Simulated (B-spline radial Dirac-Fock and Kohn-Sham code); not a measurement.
## Elastic scattering of 35.6 keV electrons by the Pa atom

Method: relativistic (Dirac) partial waves in the static field of the Dirac-Fock atom with Furness-McCarthy exchange, without polarisation or absorption potentials. Computed with a radial atomic solver.

The run's input, task.json:

```json
{"items": [{
  "Z": 91,
  "q": 0,
  "cfg": [[1, 0, 2], [2, 0, 2], [2, 1, 6], [3, 0, 2], [3, 1, 6], [3, 2, 10], [4, 0, 2], [4, 1, 6], [4, 2, 10], [4, 3, 14], [5, 0, 2], [5, 1, 6], [5, 2, 10], [5, 3, 2], [6, 0, 2], [6, 1, 6], [6, 2, 1], [7, 0, 2]],
  "A": 231,
  "rrms": 5.6995,
  "do": "elastic",
  "energies": [[35600.0, 0]],
  "theta": [0, 0.5, 1, 2, 4, 8, 12, 16, 24, 32, 45, 60, 75, 90, 105, 120, 135, 150, 165, 180]
}]}
```

Launch: `python xray2_run.py task.json out`

| θ (°) | dσ/dΩ (Å²/sr) | Sherman function |
| --- | --- | --- |
| 0 | 334 | 0.000 |
| 0.5 | 228 | 0.000 |
| 1 | 106 | 0.000 |
| 2 | 28.9 | 0.000 |
| 4 | 4.79 | 0.000 |
| 8 | 0.609 | 0.001 |
| 12 | 0.174 | 0.000 |
| 16 | 0.0719 | -0.003 |
| 24 | 0.0209 | -0.007 |
| 32 | 0.00811 | 0.004 |
| 45 | 0.00260 | 0.067 |
| 60 | 0.00105 | 0.123 |
| 75 | 0.000579 | 0.025 |
| 90 | 0.000405 | -0.195 |
| 105 | 0.000338 | -0.377 |
| 120 | 0.000318 | -0.432 |
| 135 | 0.000317 | -0.379 |
| 150 | 0.000322 | -0.270 |
| 165 | 0.000328 | -0.138 |
| 180 | 0.000330 | 0.000 |

The total elastic cross section is 0.598 Å², the first transport cross section 0.00870 Å² and the second, weighted with (3/2) sin²θ, 0.0164 Å². The mean deflection is ⟨1 − cos θ⟩ = 0.0146, and 0.35 % of the collisions scatter beyond 90°.

On this grid of angles the cross section has a minimum near 135°.

Phase shifts modulo π (rad) for κ = −1 to −5: -0.373, 1.202, 0.303, -0.300, -0.732.
